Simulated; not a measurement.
All-electron atom: Cf III in [Rn] 5f10.

All-electron calculation, scalar-relativistic Kohn-Sham, LDA (Slater exchange, Perdew-Wang correlation), spin-polarised, spherical densities, finite nucleus; open shells are filled with parallel spins first (spin-orbit coupling, left out, can overturn this in heavy ions); Fermi nuclear charge, rms radius 5.84 fm (estimated from 0.836 A^(1/3) + 0.57 fm). Program: a radial shooting solver on a logarithmic mesh with Libxc functionals.

Energy parts (eV):
| part | energy |
|---|---|
| total | -895158.01 |
| kinetic | 1081655.70 |
| electron-nucleus | -2291888.27 |
| Hartree | 329058.84 |
| exchange-correlation | -13984.27 |

Orbitals (lengths in bohr, moments of r in powers of bohr; r(max) is where P^2 peaks; r(90%) holds 90 % of the orbital's charge):
| orbital | occ. | eigenvalue (eV) | <r^4> | r(max) | r(90%) |
|---|---|---|---|---|---|
| 1s down | 1 | -135402.6 | 1.392e-07 | 0.007219 | 0.0231 |
| 1s up | 1 | -135402.6 | 1.392e-07 | 0.007219 | 0.0231 |
| 2s up | 1 | -25964.30 | 0.00001844 | 0.04373 | 0.0815 |
| 2s down | 1 | -25964.26 | 0.00001844 | 0.04373 | 0.0815 |
| 2p up | 3 | -21077.61 | 0.00001795 | 0.03807 | 0.0809 |
| 2p down | 3 | -21077.58 | 0.00001795 | 0.03807 | 0.0809 |
| 3s up | 1 | -6696.621 | 0.0006486 | 0.1243 | 0.198 |
| 3s down | 1 | -6696.125 | 0.0006486 | 0.1243 | 0.198 |
| 3p up | 3 | -5359.727 | 0.0008131 | 0.1287 | 0.210 |
| 3p down | 3 | -5359.209 | 0.0008131 | 0.1287 | 0.210 |
| 3d up | 5 | -4306.985 | 0.0006333 | 0.1055 | 0.198 |
| 3d down | 5 | -4306.562 | 0.0006333 | 0.1055 | 0.198 |
| 4s up | 1 | -1776.567 | 0.01270 | 0.2759 | 0.413 |
| 4s down | 1 | -1776.201 | 0.01269 | 0.2759 | 0.413 |
| 4p up | 3 | -1340.801 | 0.01823 | 0.2979 | 0.453 |
| 4p down | 3 | -1340.460 | 0.01822 | 0.2980 | 0.453 |
| 4d up | 5 | -940.3797 | 0.02246 | 0.3004 | 0.479 |
| 4d down | 5 | -940.0044 | 0.02244 | 0.3004 | 0.479 |
| 4f up | 7 | -530.0086 | 0.02340 | 0.2574 | 0.485 |
| 4f down | 7 | -529.4870 | 0.02335 | 0.2575 | 0.485 |
| 5s up | 1 | -416.4737 | 0.2106 | 0.5634 | 0.831 |
| 5s down | 1 | -414.9052 | 0.2097 | 0.5630 | 0.830 |
| 5p up | 3 | -277.3256 | 0.3556 | 0.6296 | 0.948 |
| 5p down | 3 | -275.3895 | 0.3539 | 0.6290 | 0.947 |
| 5d up | 5 | -141.7613 | 0.6964 | 0.7043 | 1.12 |
| 5d down | 5 | -139.5453 | 0.6952 | 0.7032 | 1.12 |
| 6s up | 1 | -71.6854 | 5.133 | 1.185 | 1.85 |
| 6s down | 1 | -69.7223 | 5.272 | 1.188 | 1.86 |
| 6p up | 3 | -39.3840 | 13.74 | 1.440 | 2.37 |
| 6p down | 3 | -37.9700 | 14.49 | 1.449 | 2.40 |
| 5f up | 7 | -19.5025 | 6.345 | 0.8724 | 1.89 |
| 5f down | 3 | -17.4174 | 7.456 | 0.8724 | 1.96 |

The highest occupied level is 5f down at -17.417 eV. Spin moment in Bohr magnetons: 4. The electron density at the nucleus is 1.144e+07 e/bohr^3 (large components only). The spin density at the nucleus is -13.30 e/bohr^3 (1s 0.00, 2s -3.09, 3s -13.17, 4s 9.44, 5s -48.57, 6s 42.09). Summed over all electrons, <r^2> = 54.00 bohr^2, which gives a Langevin (diamagnetic) susceptibility term of -42.8 x 10^-6 cm^3/mol. The density falls to 0.001 e/bohr^3 at r = 3.57 bohr.

The run behind this took 2 s of wall time on one thread (processor not recorded).
